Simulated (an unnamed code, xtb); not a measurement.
Breaking the Si1–H2 bond in H3NSi (SMILES N[SiH]) (multiplicity 1 held, fragments rigid). Energies count from the point at 1.530 Å.
Geometry at that point (charge 0, multiplicity 1):
```xyz
5

Si    -0.2447     0.3910     0.5100
H     -0.5860     1.4739    -0.5153
N      0.3978    -0.6896    -0.6544
H      0.4631    -0.5284    -1.6484
H      0.7649    -1.5931    -0.3951
```

Restricted levels (R-, RO-) in cc, def2 and unpolarised 6-31G sets keep to the state of the molecule at rest. Curves can end on different states.

Frozen-core correlation.

Run with the unnamed code (Gaussian orbitals); xtb for the GFN methods.  The GFN methods have no spin term and hold the electronic entropy of 300 K.

One of these levels gives 312.1 kJ/mol for the energy at R = 4.895 Å. Name it.
A) R-HF/cc-pV(D+d)Z
B) GFN2-xTB
C) R-MP2/cc-pV(D+d)Z
D) R-CCSD(T)/cc-pV(D+d)Z

B, GFN2-xTB. The others give 601.5 (R-HF/cc-pV(D+d)Z), 454.2 (R-MP2/cc-pV(D+d)Z), 234.7 (R-CCSD(T)/cc-pV(D+d)Z). This far out, restricted coupled cluster ends too high or turns over, so the R-CCSD(T) value (T1 = 0.14 here) shows a failure of the method and is not the bond's true energy.

Doubts at one or more of the structures used: a restricted determinant that unrestricted orbitals would lower (R-HF/cc-pV(D+d)Z, R-MP2/cc-pV(D+d)Z, R-CCSD(T)/cc-pV(D+d)Z); other coupled-cluster roots lie near (R-CCSD(T)/cc-pV(D+d)Z); T1 above 0.05 (R-CCSD(T)/cc-pV(D+d)Z).

The unnamed code is a first-principles code.
